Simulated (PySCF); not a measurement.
# A survey of 33S NMR shifts

PySCF calculation with coordinates at the GFN2-xTB level and shielding tensors at PBE0/pcSseg-1 (GIAO); single conformer, relativity neglected, averaged over atoms made equivalent by symmetry, fast rotation or ring inversion, no solvent model.

Shieldings were converted by a linear fit to measured shifts: 33S (scatter 33.3 ppm rms vs sulfate, solution or neat liquid). Occasional misses reach two or three times the rms, and more in compound classes unlike the fitted ones.

Q: Give the 33S shifts of `CC(C)[C@H]1CCS1`, `CCc1cc(SC)ccp1`, `C[P@H](=S)Cc1ccccc1`, `Cc1sc(C(=O)Cl)c(C)c1C`.

A: 
```tsv
compound	environment	δ (ppm)
CC(C)[C@H]1CCS1	sulfide sulfur	-288
CCc1cc(SC)ccp1	sulfide sulfur	-282
C[P@H](=S)Cc1ccccc1	sulfur bonded to P	-531
Cc1sc(C(=O)Cl)c(C)c1C	aromatic ring sulfur	-68
```

Q: Order these by 33S shift, lowest first.
A. SC1CCCCC1
B. C=CC[P@]1(=S)C(C)=C1C=C
C. CSc1cpc(C)cc1C
D. C=CC1=C(C)[P@](C)(=S)C=C1
E. CC(C)c1ccc(C(=O)Cl)s1

A: D (-577 ppm, sulfur bonded to P), B (-530 ppm, sulfur bonded to P), A (-343 ppm, thiol sulfur), C (-291 ppm, sulfide sulfur), E (-69 ppm, aromatic ring sulfur).

Time and hardware: 9 timed runs behind this (PBE0/pcSseg-1 NMR shielding; inputs of 19 to 21 atoms) needed 26 to 80 s of wall time each (median 62 s), on one thread of Arm Neoverse V1 or Arm Neoverse V2 (where recorded). Some hosts were shared with other jobs.
